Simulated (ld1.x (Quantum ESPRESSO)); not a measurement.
## Cutoff test, scandium, TM semilocal

Sc (Z = 21), norm-conserving Troullier–Martins (semilocal form), made with ld1.x (Quantum ESPRESSO) 7.5 (BLYP, scalar-relativistic). Core [Ne], reference 3s2 3p6 3d1 4s1 4p1. Waves: 3p (bound): rc 1.70 bohr; 3d (bound): rc 1.35 bohr; 4f channel at -0.1 Ry: rc 1.65 bohr; 3s (bound): rc 1.05 bohr. Local part: the s channel. Core correction: Bessel-smoothed model core, default radius (core density twice the valence density).

Occupied shells without a wave of their own: 4p, 4s. They enter only through the test configuration that unscreens the potential, and ld1.x also counts them in the model core charge.

The pseudo-atom Hamiltonian at the reference potential is diagonalised in spherical Bessel functions j_l(qr) that vanish at 20 bohr, with q² up to the cutoff. All-electron valence levels (Ry): 3p -2.5487, 4p -0.1372, 3d -0.3136, 3s -4.1181, 4s -0.3508.

Q: How do the lowest levels (Ry) of each channel move with the cutoff, and are there ghosts?

A:

```
cutoff (Ry)     p #1     p #2    p #3     d #1    d #2    f #1    f #2     s #1     s #2  Σ f·Δε (mRy)
          8  -1.7076  -0.0868  0.0351  -0.0028  0.0669  0.0809  0.1971  -3.5789  -0.3045        6536.8
         15  -2.3473  -0.1232  0.0239  -0.0183  0.0552  0.0809  0.1970  -3.6380  -0.3081        2524.9
         30  -2.5438  -0.1376  0.0203  -0.0864  0.0371  0.0809  0.1970  -3.9839  -0.3383         541.2
         45  -2.5485  -0.1383  0.0202  -0.1958  0.0288  0.0809  0.1970  -4.0934  -0.3508         171.6
         70  -2.5487  -0.1383  0.0202  -0.2986  0.0253  0.0809  0.1970  -4.1018  -0.3521          49.4
        100  -2.5487  -0.1383  0.0202  -0.3132  0.0249  0.0809  0.1970  -4.1133  -0.3529          10.7
        160  -2.5487  -0.1383  0.0202  -0.3136  0.0249  0.0809  0.1970  -4.1176  -0.3534           1.2
        230  -2.5487  -0.1383  0.0202  -0.3136  0.0249  0.0809  0.1970  -4.1181  -0.3534           0.1
        400  -2.5487  -0.1383  0.0202  -0.3136  0.0249  0.0809  0.1970  -4.1182  -0.3534           0.0
```

Result: no extra level below or beside the all-electron valence levels (p, d, f, s tested); the semilocal form is local in each channel, so this says nothing of the separable form that plane-wave codes build from it; 10 mRy is reached at 110 Ry and 1 mRy at 180 Ry.

ld1.x takes every shell without a wave as core, so the model core holds the 4p, 4s electrons as well and exchange and correlation see them twice. This cancels in the reference configuration, but the file is broken for other ones, and its errors say nothing about a proper core correction. Its largest configuration-test error is -570 meV.

The calculation behind this needed 2.5 s of wall time on one thread (processor not recorded).
